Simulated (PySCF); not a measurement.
Spinor energies of Lr⁹⁷⁺ (lawrencium, charge +97)

Start: [He] 2s2 2p2; 2p1/2 filled at m_j = -1/2, +1/2. Calculated with PySCF 2.14 in an uncontracted even-tempered set (16 s from 110 bohr⁻², ratio 2.4; 14 p from 140 bohr⁻², ratio 2.4; 5 d from 450 bohr⁻², ratio 2.6; 4 f from 680 bohr⁻², ratio 2.6): generalised Hartree-Fock with the X2C-1e Hamiltonian and a Gaussian nucleus; one run each with spin-orbit coupling (SO) switched off, then screened by Boettger's factors.

```tsv
spinor shell	electrons	ε, spin-free (eV)	ε, screened SO (eV)	weight of nominal j (screened SO)	rms radius, screened SO (bohr)
1s1/2	2	-167652.6	-167339.9	1.000	0.0126
2s1/2	2	-42256.5	-42158.5	1.000	0.0503
2p1/2	2	-36283.0	-41657.9	1.000	0.0414
```

```tsv
quantity	spin-free	screened SO
E (hartree)	-18528.50874	-18929.64910
M_J	0	0
⟨J²⟩	2.000	0.000
⟨L²⟩	2.000	1.333
⟨S²⟩	2.000	1.333
```

Breit and QED terms are absent; they matter most for the inner s and p1/2 levels.

Densities and radii are taken from the X2C orbitals without a picture-change correction, which distorts them close to the nucleus.

Without spin-orbit coupling the j labels of p, d and f shells carry no meaning; the spin-free column gives the mean over the occupied spinors of each nl shell.

Of two timed runs behind this, the shorter needed 4.5 s of wall time and the longer 8 s, on one thread of Arm Neoverse V2. The hosts were shared with other jobs. Work shared with other runs, such as the integrals, isn't counted.
